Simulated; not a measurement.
The numbers below are computed, except where a source is named.
Species: Cm3+. Configuration: [Rn] 5f7 (the NIST ground configuration).

Code: a radial shooting solver on a logarithmic mesh with Libxc functionals. Model: scalar-relativistic Kohn-Sham, PBEsol, spin-unpolarised, spherical densities, point nucleus.

Energy parts (hartree):
part                       energy
total                 -31216.8194
kinetic                37500.8061
electron-nucleus      -79663.7781
Hartree                11448.1874
exchange-correlation    -502.0348

Orbitals (lengths in bohr, moments of r in powers of bohr; r(max) is where P^2 peaks):
orbital  occ.  eigenvalue (hartree)    r(max)   <1/r>
1s          2             -4739.527  0.007489   133.3
2s          2             -901.7106   0.04512   31.42
2p          6             -736.6688   0.03910   25.51
3s          2             -231.5253    0.1281   11.52
3p          6             -186.2220    0.1321   9.877
3d         10             -149.7072    0.1082   9.117
4s          2             -61.20129    0.2847   5.040
4p          6             -46.44306    0.3066   4.375
4d         10             -32.56067    0.3092   3.951
4f         14             -18.16674    0.2662   3.613
5s          2             -14.63688    0.5846   2.308
5p          6              -9.97329    0.6522   1.975
5d         10              -5.32866    0.7313   1.651
6s          2              -2.94700     1.230  0.9884
6p          6              -1.82699     1.478  0.7821
5f          7              -1.12940    0.9172   1.105
7s          0              -0.84954     2.839  0.4119
6d          0              -0.84802     2.037  0.5261

The highest occupied level is 5f at -30.732 eV. For comparison, the ionisation energy in NIST's Atomic Spectra Database is 37.7 eV (semi-empirical). In exact Kohn-Sham theory the highest level is minus the ionisation energy, but local and semilocal functionals leave it too shallow, through self-interaction and a potential that decays too fast; potentials with the right tail come closer.

Beside tabulated values, note that spin-unpolarised runs miss the spin-polarisation part of the exchange energy of open shells, and scalar-relativistic runs lack spin-orbit coupling.

Time and hardware: the run behind this needed 0.27 s (wall time) on one thread of Arm Neoverse N1. The host was shared, so the time is rough.
